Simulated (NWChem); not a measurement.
|  | SMILES | formula | geometry optimised at |
|---|---|---|---|
| A | [SiH3][GaH][SiH3] | GaSi2H7 | B3LYP/6-31G* (spherical d) |
| B | [NH2][Al]([NH2])[OH] | AlN2H5O | PBE-D3(BJ)/def2-SVP |
| C | C(C=C)#CC | C5H6 | PBE0/def2-SVP |
| D | C#C/C=C/C#N | C5H3N | PBE-D3(BJ)/def2-SVP |

Q: Rank by dipole moment, lowest first, as NWChem gives it at CAM-B3LYP/def2-SVP. Flexible species stand in one conformer each, which need not be the lowest.

A: A (0.07 D), C (0.61 D), B (1.70 D), D (4.02 D)
